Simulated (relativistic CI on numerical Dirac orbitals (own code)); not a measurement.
Radial parameters of Ds XXXVIII

Method of calculation: Dirac-Coulomb-Breit CI, orbitals from a KLI potential per configuration, model QED, unscaled Slater integrals (own radial code, finite nucleus).

Slater integrals F^k, G^k are unscaled and averaged over j, outside the closed core [Kr] 4d10 4f14; ζ comes from projecting the Hamiltonian with its Breit term on Σ l·s of the shell.

- 5s2 5p6 5d5: F^2(5d,5d) = 190830, F^4(5d,5d) = 132330, ζ(5d) = 113530 cm⁻¹; <r>(5d) = 0.5417, <r^2>(5d) = 0.3303 (bohr units).
- 5s2 5p6 5d4 5f: F^2(5d,5d) = 190840, F^4(5d,5d) = 132330, ζ(5d) = 113730, F^2(5d,5f) = 183350, F^4(5d,5f) = 125850, G^1(5d,5f) = 225470, G^3(5d,5f) = 146020, G^5(5d,5f) = 107350, ζ(5f) = 20909 cm⁻¹; <r>(5d) = 0.5417, <r^2>(5d) = 0.3303, <r>(5f) = 0.5687, <r^2>(5f) = 0.3668 (bohr units).
- 5s2 5p5 5d6: ζ(5p) = 1.1696e+06, F^2(5d,5d) = 190910, F^4(5d,5d) = 132380, F^2(5p,5d) = 196260, G^1(5p,5d) = 240070, G^3(5p,5d) = 153880, ζ(5d) = 113940 cm⁻¹; <r>(5p) = 0.4979, <r^2>(5p) = 0.2785, <r>(5d) = 0.5415, <r^2>(5d) = 0.33 (bohr units).

(1) Give the Racah parameters of the d shell in 5s2 5p6 5d5.

Averages of the first 10 configurations, taken without configuration mixing, which lowers the lowest level and can move excited configurations by several eV; other configurations of the list can lie among them:

```tsv
Configuration	Parity	States	Average energy above the lowest level (eV)
5s2 5p6 5d5	even	252	72.3
5s2 5p6 5d4 5f	odd	2940	294.0
5s2 5p5 5d6	odd	1260	334.1
5s2 5p6 5d3 5f 6s	odd	3360	565.7
5s2 5p6 5d4 6p	odd	1260	456.9
5s2 5p6 5d3 6s 6p	odd	1440	728.9
5s2 5p6 5d3 6s2	even	120	617.3
5s2 5p6 5d2 5f 6s2	odd	630	841.6
5s2 5p6 5d2 6s2 6p	odd	270	1005.1
5p6 5d7	even	120	1120.0
```

Answers

(1) B = F²/49 − 5F⁴/441 = 2394 cm⁻¹ and C = 35F⁴/441 = 10502 cm⁻¹.

Cost: the calculation behind this took 2.2 s (wall time) on one thread of Arm Neoverse N1. The host was shared, so the time is rough.
